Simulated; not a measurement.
Reactions of `C=C(F)BO`.

Program: an electronic-structure code. Geometries: PBE0-D4/def2-TZVP. ΔE: electronic, gas phase. CCSD(T)/CBS adds triple-zeta CCSD(T) − MP2 to the extrapolated MP2 energy (def2 sets, frozen cores). This one scheme is used for every species. Functionals use def2-TZVPP. B3LYP here is the variant with VWN-RPA as its local correlation; programs differ in this. def2 core potentials past Kr. For Ge, Te outer-core shells are correlated without core-valence functions, which leaves a few kJ/mol of doubt a bond. Scalar relativity is left out up to krypton. Each species was taken in one conformer, which may not be the lowest.

```
                                                       reaction  MP2/CBS(def2) (kJ/mol)  B3LYP-D4 (kJ/mol)  CCSD/CBS(def2) (kJ/mol)  ωB97X-V (kJ/mol)  CCSD(T)/CBS(def2) (kJ/mol)
             `C=C(F)BO` + `O[SiH2]F` → `C=C(F)[SiH](O)F` + `BO`                      33                 32                       33                32                          33
                         `C=C(F)BO` + H₂Te → `OB[TeH]` + `C=CF`                     -28                -14                      -19               -15                         -21
                              `C=C(F)BO` + NH₃ → `NBO` + `C=CF`                     -86                -87                      -86               -87                         -84
                            `C=C(F)BO` + H₂S → `C=C(F)S` + `BO`                      75                 78                       82                77                          80
                          `C=C(F)BO` + `NCS` → `OBNCS` + `C=CF`                     -95                -95                      -90               -92                         -91
     `C=C(F)BO` + `O[CH2][GeH3]` → `O[BH][GeH2][CH2]O` + `C=CF`                      44                 47                       43                46                          43
                          `C=C(F)BO` + CH₃NH₂ → `CNBO` + `C=CF`                     -95                -94                      -94               -93                         -93
`C=C(F)BO` + `C[SiH](F)[SiH3]` → `C=C(F)B[SiH3]` + `C[SiH](O)F`                      35                 43                       36                43                          38
                    `C=C(F)BO` + `ClCCl` → `OBCCl` + `C=C(F)Cl`                      -1                  1                        3                -2                           2
                          `C=C(F)BO` + `CCl` → `OBCCl` + `C=CF`                      12                 15                       13                12                          13
```

Largest T1 diagnostic: 0.014, for `BO`.

Wall-clock times of runs on species here (3 to 12 atoms): PBE0-D4/def2-TZVPP single point (24 runs), 0.25 to 6.5 s each; B3LYP-D4/def2-TZVPP single point (24 runs), 0.25 to 8 s each; wB97X-V/def2-TZVPP single point (24 runs), 0.45 to 17 s each; PBE0-D4/def2-TZVP relaxation (24 runs), 0.6 to 80 s each; CCSD(T)/def2-TZVPP single point (24 runs), 0.3 s to 4.2 min each; PBE0-D4/def2-TZVP vibrational analysis (22 runs), 1.5 s to 2.7 min each. They ran on 2 to 4 threads of various AMD EPYC, Arm Neoverse and Intel Xeon processors (where recorded). Some hosts were shared, and the program was a development build.
